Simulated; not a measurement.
aluminum atom (Al), doublet.

The program was given this input:
Input:
```yaml
crystal:
  periodic: [false, false, false]
  atoms:
    - {symbol: Al, position_ang: [0.00000000, 0.00000000, 0.00000000]}
basis:
  gaussian:
    orbitals: STO-3G
magnetization: {spin_polarized: true, initial_magnetization: 1}
correlation: {method: mp2}
accuracy: high
```

Predict the total energy from MP2/STO-3G run with an electronic-structure code.

-238.8725 Eh

Estimate the SCF-reference <S^2> that MP2/STO-3G returns for this input.

0.750

Estimate the MP2 correlation energy that MP2/STO-3G returns for this input.

-0.0142 Eh
